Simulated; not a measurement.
The same hydrogenolysis along the group B, Ga, In.

Program: an electronic-structure code. Geometries: PBE0-D4/def2-TZVP. ΔE: electronic, gas phase. CBS: MP2 limit from def2 TZ/QZ plus the TZ coupled-cluster correction, frozen cores. This one scheme is used for every species. def2 core potentials past Kr. For Ga, In outer-core shells are correlated without core-valence functions, which leaves a few kJ/mol of doubt a bond. Scalar relativity is left out up to krypton.

Question: Order these by ΔE at CCSD(T)/CBS, lowest first. (Best estimate.)
A. `[CH3][In]([F])[SiH3]` + H₂ → `[F][InH][SiH3]` + CH₄
B. `CB(F)[SiH3]` + H₂ → `FB[SiH3]` + CH₄
C. `[CH3][Ga]([F])[SiH3]` + H₂ → `[F][GaH][SiH3]` + CH₄

Answer: A (-33.0 kJ/mol), C (-22.8 kJ/mol), B (-10.3 kJ/mol).

Largest T1 diagnostic: 0.016, for `[F][InH][SiH3]`.

Wall-clock times of runs on species here: PBE0-D4/def2-TZVP vibrational analysis (8 runs), 0.15 s to 2.4 min each. They ran on 2 to 4 threads (processor not recorded). Development build of the program.
